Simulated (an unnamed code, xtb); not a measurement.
# Two isomers of C3H7BNP

Structure a: `CC#CB(N)P`, a singlet. Structure b: `CB(P)CC#N`, a singlet. Both are isolated molecules in the gas phase, relaxed with B3LYP/def2-SVP; the shapes shown needn't be the lowest conformers.

a (Å):

```xyz
13

C    -1.8726   -1.4554   -0.6912
C    -0.8217   -0.4770   -0.4424
C     0.0590    0.3418   -0.2319
B     1.1493    1.3945   -0.0168
N     2.0709    1.2647    1.0293
P     1.1247    2.9955   -1.1319
H    -1.4479   -2.4569   -0.8732
H    -2.4799   -1.1826   -1.5702
H    -2.5517   -1.5368    0.1741
H     2.8158    1.9268    1.2097
H     2.0443    0.4888    1.6819
H     2.5318    3.2532   -1.1551
H     1.1007    2.3284   -2.3920
```

b (Å):

```yaml
atoms:
  - { symbol: C, position_ang: [-2.6812, -0.9001, 1.0685] }
  - { symbol: C, position_ang: [-0.1335, -0.1212, 1.7772] }
  - { symbol: C, position_ang: [0.0629, -1.4702, 2.3001] }
  - { symbol: B, position_ang: [-1.4998, 0.1231, 0.9775] }
  - { symbol: N, position_ang: [0.1906, -2.5519, 2.6971] }
  - { symbol: P, position_ang: [-1.5781, 1.6205, -0.2066] }
  - { symbol: H, position_ang: [-2.3338, -1.8994, 0.7453] }
  - { symbol: H, position_ang: [-2.9638, -1.0364, 2.1298] }
  - { symbol: H, position_ang: [-3.5841, -0.6382, 0.4984] }
  - { symbol: H, position_ang: [-2.8845, 2.1054, 0.0768] }
  - { symbol: H, position_ang: [-0.8394, 2.6010, 0.5152] }
  - { symbol: H, position_ang: [-0.1432, 0.5889, 2.6274] }
  - { symbol: H, position_ang: [0.7444, 0.1687, 1.1739] }
```

Task: Estimate which is lower in electronic energy at CCSD(T)/def2-SVP + ΔMP2/def2-TZVPP, and by roughly how much.

Result: The CCSD(T)/def2-SVP + ΔMP2/def2-TZVPP calculation puts structure a lower, by 6.5 kcal/mol.

The same difference at several levels:

| level | geometry | E(b) − E(a) (kcal/mol) | departure from the last row (kcal/mol) | job, with rough time for the two |
| --- | --- | --- | --- | --- |
| B3LYP/def2-SVP | B3LYP/def2-SVP | +9.6 | +3.1 | optimisation, 3.3 min |
| HF/def2-SVP | B3LYP/def2-SVP | +5.7 | −0.8 | part of the CCSD(T) run |
| MP2/def2-SVP | B3LYP/def2-SVP | +5.2 | −1.3 | part of the CCSD(T) run |
| CCSD(T)/def2-SVP | B3LYP/def2-SVP | +4.8 | −1.8 | single point |
| CCSD(T)/def2-SVP + ΔMP2/def2-TZVPP | B3LYP/def2-SVP | +6.5 |  | single point, 63 s |

As drawn, b has 1 C–B, 1 C≡N, 2 C–H in place of 1 C≡C, 1 B–N, 2 N–H.

The levels shown agree on the order. The largest departure from CCSD(T)/def2-SVP + ΔMP2/def2-TZVPP is that of B3LYP/def2-SVP, 3.1 kcal/mol. A small imaginary or near-zero mode remains, so no thermal terms are given. Levels run at GFN2-xTB geometries aren't shown. The last row adds to CCSD(T) the change of the MP2 difference between the two basis sets, here +1.8 kcal/mol.

The correlated steps freeze 10 core orbitals. Run with the unnamed code, xtb 6.7.1; the last row on 2 threads of AMD EPYC 7R43 64-Core Processor (Zen 3) on a shared host.

Wall times with 13 atoms in the input: unnamed code (10 runs), 0.28 s to 2.8 min each. They ran on 2 threads of AMD EPYC 7R43 (Zen 3). The times give a sense of scale. The machines were shared, and the unnamed code was a development build.
